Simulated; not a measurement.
Total energies of Cu(NCMe)(OH) (C₂H₄CuNO) from the program at PBE0-D4/def2-TZVP, gas phase (1 Eh = 27.2114 eV = 2625.5 kJ/mol). The reference geometry is relaxed at r2SCAN-D4/def2-SVP.

```tsv
state	geometry	energy (Eh)
charge 0 singlet	reference	-1848.74217
charge 1 doublet	reference	-1848.45340
free Cu atom (doublet)	–	-1640.24417
free N atom (quartet)	–	-54.54382
free C atom (triplet)	–	-37.80537
free H atom (doublet)	–	-0.50104
free O atom (triplet)	–	-75.01860
```

Task: Work out the vertical ionisation energy to the doublet.

Result: E(charge 1 doublet) − E(charge 0 singlet) = -1848.45340 − (-1848.74217) = 0.28877 Eh = 7.86 eV. For comparison, −ε of the highest occupied level is 5.78 eV at this level, 2.08 eV less.

Task: What is the binding energy per atom against free atoms?

Result: Atoms: 1 × (-1640.24417) + 1 × (-54.54382) + 2 × (-37.80537) + 4 × (-0.50104) + 1 × (-75.01860) = -1847.42149 Eh. Binding: -1847.42149 − (-1848.74217) = 1.32068 Eh = 35.94 eV, or 3.99 eV for each of 9 atoms (no zero-point energy, no counterpoise term).

Of two timed runs behind this (PBE0-D4/def2-TZVP single point; inputs of 9 atoms), the shorter took 1.4 s of wall time and the longer 6.5 s, on 4 threads of Intel Xeon 6975P-C. The hosts were shared with other jobs. The program was a development build.
